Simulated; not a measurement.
Geometry (Å), basis def2-TZVPD:
```xyz
2

Cs     0.00000     0.00000    -1.77066
I      0.00000     0.00000     1.83748
```

Output of a run of the program:

```
WARN dft: RAYON_NUM_THREADS=1 ignored (pool sized by the plan → 1); use --threads N
Functional definition: HSE06
integrals: 0.03 GiB planned
768 factors; their error is unknown
integrals: 0.07 GiB planned
100 factors; integrals over basis functions are off by at most 1.1e-5 eV
mean field: 0.39 GiB planned
mean field evaluation 1: about -8650.1850 eV, gradient 1.8e1 eV
mean field evaluation 2: about -8650.1590 eV, gradient 2.1e1 eV
mean field evaluation 4: about -8652.5576 eV, gradient 4.9e-1 eV
mean field evaluation 8: about -8652.8037 eV, gradient 3.8e-2 eV
mean field evaluation 16: about -8652.1550 eV, gradient 1.0e0 eV
mean field evaluation 32: about -8652.2013 eV, gradient 3.0e-1 eV
mean field -8652.80372491 eV, -317.9846718093 hartree, gradient 1.4e-5 eV, S^2 0.750064; 6 other end points of the search recorded, 0 dependent functions left out
the calculation of the forces begins
reference -8652.80376873 eV, -317.9846734199 hartree; 18, 17 occupied and 73, 74 virtual orbitals, 768 factors
Total energy: -8652.80376873 eV, -317.9846734199 hartree
Atom 0 at    -0.000000    -0.000000    -1.770658 Å, force    -0.000000    -0.000000     0.091981 eV/Å
Atom 1 at     0.000000     0.000000     1.837475 Å, force     0.000000     0.000000    -0.091981 eV/Å
Dipole moment:    -0.000000     0.000000     0.610211 e Å
```

Problem. Write an input that produces this run.

Solution. Several could match; the one computed here: 
Input:
```yaml
crystal:
  periodic: [false, false, false]
  atoms:
    - {symbol: Cs, position_ang: [-0.00000000, -0.00000000, -1.77065809]}
    - {symbol: I, position_ang: [0.00000000, 0.00000000, 1.83747538]}
basis:
  gaussian:
    orbitals: def2-TZVPD
hamiltonian:
  xc: {name: HSE06}
total_charge: -1
magnetization: {spin_polarized: true, initial_magnetization: 1}
output: {forces: true}
```
